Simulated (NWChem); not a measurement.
```tsv
	SMILES	formula	geometry optimised at
A	O1CC[C@@H]1C	C4H8O	B3LYP/6-31G* (spherical d)
B	OC1(CC1)C	C4H8O	B3LYP/6-31G* (spherical d)
C	C(F)(C#CC)F	C4H4F2	B3LYP/6-31G* (spherical d)
D	FC1=C(F)CC1	C4H4F2	B3LYP/6-31G* (spherical d)
```

Problem. Rank by solvation free energy in water, lowest first, as NWChem gives it at B3LYP/6-31G* with SMD on gas-phase geometries. Flexible species stand in one conformer each, which need not be the lowest.

Solution. B (-4.4 kcal/mol), A (-2.6 kcal/mol), C (-0.8 kcal/mol), D (1.3 kcal/mol)
